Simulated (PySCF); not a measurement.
## The 1-electron isoelectronic series, non-relativistic

All values are computed (PySCF 2.14, energy differences of UHF-based or UKS calculations, no spin-orbit coupling). Each ion has its own even-tempered basis scaled to its charge (15s7p4d3f3g for the first); frozen: nothing. Ionisation energies in eV.

| ion | configuration | UHF | LDA | PBE | PBE0 | r2SCAN | NIST (with spin-orbit, Breit and QED) |
| --- | --- | --- | --- | --- | --- | --- | --- |
| Pu⁹³⁺ | 1s1 (2S) | 120219.9 | 120108.4 | 120203.3 | 120207.4 | 120219.9 | 138640.2 ± 2.5 (t) |
| Cm⁹⁵⁺ | 1s1 (2S) | 125390.0 | 125276.2 | 125373.1 | 125377.3 | 125390.0 | 145740.1 ± 1.6 (t) |
| Cf⁹⁷⁺ | 1s1 (2S) | 130669.0 | 130552.8 | 130651.7 | 130656.1 | 130669.0 | 153124 ± 5 (t) |
| Fm⁹⁹⁺ | 1s1 (2S) | 136056.9 | 135938.2 | 136039.2 | 136043.7 | 136056.9 | 160808 ± 6 (t) |
| Rf¹⁰³⁺ | 1s1 (2S) | 147159.1 | 147035.6 | 147140.7 | 147145.4 | 147159.1 | 177142 ± 9 (t) |
| Sg¹⁰⁵⁺ | 1s1 (2S) | 152873.5 | 152747.6 | 152854.8 | 152859.5 | 152873.5 | 185835 ± 11 (t) |
| Hs¹⁰⁷⁺ | 1s1 (2S) | 158696.7 | 158568.4 | 158677.6 | 158682.5 | 158696.7 | 194911 ± 14 (t) |
| Ds¹⁰⁹⁺ | 1s1 (2S) | 164628.8 | 164498.1 | 164609.4 | 164614.3 | 164628.8 | 204394 ± 16 (t) |

Question: Interpolate the row of No¹⁰¹⁺.

Answer: configuration 1s1 (2S); UHF 141553.6; LDA 141432.5; PBE 141535.5; PBE0 141540.1; r2SCAN 141553.6; NIST (with spin-orbit, Breit and QED) 168804 ± 7 (t).

Each ion has its own basis, so a series isn't perfectly smooth.

NIST values marked (s) are semi-empirical, (t) theoretical. Open shells are high-spin determinants of the terms that Hund's rules give.

All relativistic terms are absent from the calculated values; where these lie close to NIST, scalar and spin-orbit shifts of opposite sign can cancel.
